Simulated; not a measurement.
Reactions of C3H6BI (`C=C(I)BC`).

Isolated molecules relaxed with PBE0-D4/def2-TZVP; ΔE leaves out vibrations. CBS: MP2 limit from def2 TZ/QZ plus the TZ coupled-cluster correction, frozen cores. This one scheme is used for every species. DFT in def2-TZVPP. def2 core potentials past Kr. For I, Se outer-core shells are correlated without core-valence functions, which leaves a few kJ/mol of doubt a bond. Scalar relativity is left out up to krypton. Each species was taken in one conformer, which may not be the lowest.

| reaction | ωB97M-V (kcal/mol) | MP2/CBS(def2) (kcal/mol) | CCSD(T)/CBS(def2) (kcal/mol) |
| --- | --- | --- | --- |
| `C=C(I)BC` + `NCF` → `CBNCF` + `C=CI` | -24.0 | -22.4 | -23.2 |
| `C=C(I)BC` + H–F → `C=C(F)I` + `BC` | 26.6 | 34.1 | 31.1 |
| `C=C(I)BC` + `O[SiH2]F` → `CBO[SiH2]F` + `C=CI` | -24.9 | -22.9 | -24.1 |
| `C=C(I)BC` + `OC=[Se]` → `CBOC=[Se]` + `C=CI` | -21.5 | -20.6 | -21.4 |
| `C=C(I)BC` + H₂O → `CBO` + `C=CI` | -27.3 | -24.0 | -25.1 |
| `C=C(I)BC` + H–F → `CBF` + `C=CI` | -28.9 | -24.6 | -26.3 |
| `C=C(I)BC` + `C=CCl` → `CB/C=C/Cl` + `C=CI` | 0.8 | 1.6 | 1.4 |
| `C=C(I)BC` + `OC(F)(F)Cl` → `CBC(O)(F)F` + `C=C(Cl)I` | 11.5 | 11.6 | 11.1 |
| `C=C(I)BC` + NH₃ → `C=C(N)I` + `BC` | 19.2 | 21.2 | 21.2 |

Largest T1 diagnostic: 0.017, for `CBOC=[Se]`.

Wall-clock times of runs on species here (2 to 12 atoms): PBE0-D4/def2-TZVPP single point (21 runs), 0.15 to 3.6 s each; PBE0-D4/def2-TZVP vibrational analysis (15 runs), 0.8 s to 1.9 min each. They ran on 2 to 4 threads of various AMD EPYC, Arm Neoverse and Intel Xeon processors (where recorded). Some hosts were shared, and the program was a development build.
